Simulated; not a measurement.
Isolated molecules relaxed with PBE0-D4/def2-TZVP; ΔE leaves out vibrations. CBS: MP2 limit from def2 TZ/QZ plus the TZ coupled-cluster correction, frozen cores. Functionals use def2-TZVPP. B3LYP here is the variant with VWN-RPA as its local correlation; programs differ in this. For Sc outer-core shells are correlated without core-valence functions, which leaves a few kJ/mol of doubt a bond. Scalar relativity is left out up to krypton. One conformer a species, not always the lowest.

Consider the ligand exchange at the Si–C bond: `[SiH3]C1O[SiH2]O1` + `[OH][Sc]([F])[F]` → `[F][Sc]([F])[O][SiH3]` + `C1O[SiH2]O1`.

Problem. Is it downhill or uphill in electronic energy at CCSD(T)/CBS, and by how much? (An estimate is asked.)

Solution. Computed: Downhill: ΔE = -134.9 kJ/mol.

Problem. What do these levels give: r2SCAN-D4, B3LYP-D4, ωB97X-V, B2PLYP, PBE, PBE0, B3LYP, MP2/def2-TZVPP, CCSD(T)/def2-TZVPP, HF/CBS(def2), MP2/CBS(def2), CCSD/CBS(def2)? (Estimate.)

Solution. The calculation gave: r2SCAN-D4 -130.8, B3LYP-D4 -129.3, ωB97X-V -130.1, B2PLYP -136.9, PBE -119.2, PBE0 -127.9, B3LYP -135.3, MP2/def2-TZVPP -136.7, CCSD(T)/def2-TZVPP -134.5, HF/CBS(def2) -163.9, MP2/CBS(def2) -137.1, CCSD/CBS(def2) -138.8 kJ/mol.

Largest T1 diagnostic among the species: 0.017.

From PBE to PBE0 (25 % exact exchange), in def2-TZVPP and without D4, ΔE moves by −8.7 kJ/mol. The D4 term adds +6.0 kJ/mol with B3LYP and +3.3 kJ/mol with PBE0; it sums over pairs of atoms, weighted by their polarisabilities, and B3LYP, whose exchange is more repulsive, gets the larger term. In def2-TZVPP, CCSD(T) changes the Hartree–Fock value by +26.4 kJ/mol (the triples alone add +3.9 kJ/mol) and MP2 changes it by +24.2 kJ/mol.

Wall times of runs on species here (5 to 11 atoms): PBE0-D4/def2-TZVPP single point (4 runs), 2 to 3.3 s each; B3LYP-D4/def2-TZVPP single point (4 runs), 2.9 to 4.9 s each; r2SCAN-D4/def2-TZVPP single point (4 runs), 3.2 to 5 s each; PBE0-D4/def2-TZVP relaxation (4 runs), 14 to 23 s each; PBE0-D4/def2-TZVP vibrational analysis (3 runs), 49 s to 1.9 min each; CCSD(T)/def2-TZVPP single point (4 runs), 17 s to 3.5 min each. They ran on 2 to 4 threads of Arm Neoverse V2 (where recorded). Some hosts were shared, so the times are rough. The program was a development build.
